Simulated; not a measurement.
Compare A (`FCOC(F)[SiH3]`) with its isomer B (`C[SiH](F)OCF`).

Gas-phase electronic energies from the program, PBE0-D4/def2-TZVP geometries. CCSD(T)/CBS adds triple-zeta CCSD(T) − MP2 to the extrapolated MP2 energy (def2 sets, frozen cores). Functionals use def2-TZVPP. B3LYP here is the variant with VWN-RPA as its local correlation; programs differ in this. Each species was taken in one conformer, which may not be the lowest.

A:

Z-matrix (Å, degrees):
```
C
O 1 1.383
F 1 1.374 2 110.3
H 1 1.090 2 106.9 3 -117.7
H 1 1.094 2 111.7 3 119.4
C 2 1.389 1 115.0 3 -73.6
F 6 1.392 2 109.3 1 -74.1
Si 6 1.911 2 108.5 1 166.5
H 6 1.097 2 110.6 1 42.0
H 8 1.482 6 108.6 2 56.5
H 8 1.484 6 108.0 2 176.6
H 8 1.484 6 108.4 2 -64.1
```

B:

Z-matrix (Å, degrees):
```
C
Si 1 1.843
H 1 1.092 2 110.6
H 1 1.093 2 110.3 3 -119.5
H 1 1.093 2 110.7 3 120.6
F 2 1.601 1 108.5 3 -58.7
O 2 1.647 1 113.3 3 60.7
H 2 1.477 1 114.1 3 -179.5
C 7 1.372 2 127.0 1 -70.8
F 9 1.379 7 110.5 2 64.4
H 9 1.092 7 108.6 2 -178.0
H 9 1.095 7 111.8 2 -54.5
```

(1) Which is lower in electronic energy at CCSD(T)/CBS, and by how much? (Estimate.)

(2) Give E(B) − E(A) in kcal/mol with B3LYP, HF/def2-TZVPP, r2SCAN-D4, PBE0-D4, B3LYP-D4, B2PLYP, CCSD(T)/def2-TZVPP. (An estimate is asked.)

Largest T1 diagnostic: 0.012.

## Answers

(1) The program gave: B, by 99.3 kcal/mol.

(2) The program gave: B3LYP -95.6, HF/def2-TZVPP -99.7, r2SCAN-D4 -97.2, PBE0-D4 -94.6, B3LYP-D4 -96.1, B2PLYP -98.1, CCSD(T)/def2-TZVPP -97.4. None reverses the order clearly.

From PBE to PBE0 (25 % exact exchange), in def2-TZVPP and without D4, E(B) − E(A) moves by −3.5 kcal/mol.

Wall-clock times of runs on species here (12 atoms): PBE0-D4/def2-TZVPP single point (2 runs), 2.8 to 4.5 s each; r2SCAN-D4/def2-TZVPP single point (2 runs), 4.6 to 6.5 s each; B3LYP-D4/def2-TZVPP single point (2 runs), 4.4 to 7 s each; PBE0-D4/def2-TZVP relaxation (2 runs), 29 to 44 s each; PBE0-D4/def2-TZVP vibrational analysis, 2.9 min; CCSD(T)/def2-TZVPP single point (2 runs), 4.9 to 8.3 min each. They ran on 4 threads of Arm Neoverse V1 or Arm Neoverse V2. The hosts were shared with other jobs. The program was a development build.
